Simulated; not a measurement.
Es IV, 96 electrons, occupied as [Rn] 5f10. Method: non-relativistic Kohn-Sham, TPSS, spin-polarised, spherical densities, point nucleus; open shells are filled with parallel spins first (spin-orbit coupling, left out, can overturn this in heavy ions); meta-GGA in the generalised Kohn-Sham scheme; relativity is left out, which matters for an element this heavy; computed with a radial shooting solver on a logarithmic mesh with Libxc functionals.

Normalised radial functions P(r) = r R(r), r in bohr:

```
   r/bohr * 6p up, o 5f up, + 5f down (the largest magnitude, 1.03, reaches the edge; | marks zero, & curves that meet)
 0.002217                             &
 0.003443                             &
 0.005345                             &*
   0.0083                             &*
  0.01289                             & *
  0.02001                             &   *
  0.03107                             &   *
  0.04824                             |& *
  0.07491                          *  |   &
   0.1172                       *     |        &
    0.182                             |  *           &
   0.2827                             |       *  &
   0.4389                    & *      |
   0.6815  &                 *        |
    1.058    &                        |              *
    1.643                &            |                       *
    2.551                         &   |          *
    3.961                            +o *
```

6p up: eigenvalue -49.284 eV, 4 radial nodes at r = 0.0606, 0.166, 0.372, 0.822 bohr, <r> = 1.66 bohr, 90 % of the charge inside 2.38 bohr. 5f up: eigenvalue -43.101 eV, 1 radial node at r = 0.370 bohr, <r> = 1.01 bohr, 90 % of the charge inside 1.57 bohr. 5f down: eigenvalue -40.353 eV, 1 radial node at r = 0.370 bohr, <r> = 1.02 bohr, 90 % of the charge inside 1.60 bohr.

Time and hardware: the run behind this took 0.27 s on one thread (processor not recorded).
